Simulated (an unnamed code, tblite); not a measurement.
Forces on B₈C at its PBE0-D4/def2-SVP geometry. Total charge 0; singlet.

The xTB rows come from tblite. B3LYP takes the VWN-RPA correlation. The restricted singlet is unstable towards broken spin symmetry in Hartree–Fock (as tested in another run); at B3LYP-D4/def2-TZVP this wasn't settled. The structure comes from a short search, and lower isomers may exist.

GFN1-xTB (tblite), largest force 1.04 eV/Å:

```xyz
9
positions Å, forces eV/Å
C     0.792   -1.369   -0.665    0.009   -0.036   -0.008
B     1.024    1.214   -1.370   -0.235   -0.043    0.283
B    -0.004    0.012    0.003   -0.203    0.340    0.175
B     0.075    1.912   -0.407    0.190   -0.343   -0.157
B    -0.863    1.497    0.731    0.045   -0.101   -0.044
B     1.293   -0.299   -1.416    0.451    0.689   -0.631
B    -0.017   -1.910    0.341   -0.543   -0.523    0.700
B    -0.997   -1.272    1.341    0.080    0.349   -0.140
B    -1.303    0.215    1.443    0.206   -0.333   -0.178
```

GFN2-xTB (tblite), largest force 1.40 eV/Å:

```
C 0.036 -0.077 -0.029
B -0.263 -0.356 0.366
B -0.345 0.619 0.290
B 0.088 -0.713 0.021
B 0.370 -0.654 -0.318
B 0.265 1.273 -0.519
B -0.908 -0.168 1.052
B 0.291 0.326 -0.375
B 0.464 -0.249 -0.487
```

B3LYP-D4/def2-TZVP (unnamed code), largest force 0.40 eV/Å:

```
C -0.091 0.149 0.072
B -0.195 -0.165 0.257
B -0.014 0.037 0.011
B 0.016 -0.366 0.045
B 0.180 -0.322 -0.160
B -0.234 0.136 0.241
B -0.053 0.354 -0.002
B 0.150 0.259 -0.204
B 0.241 -0.082 -0.261
```

Wall-clock times with 9 atoms in the input: B3LYP-D4/def2-TZVP single point in the unnamed code, 7 s on one NVIDIA H100 GPU, with 2 threads of AMD EPYC 7R13. The hosts and some GPUs were shared, so the times are rough. The unnamed code was a development build.
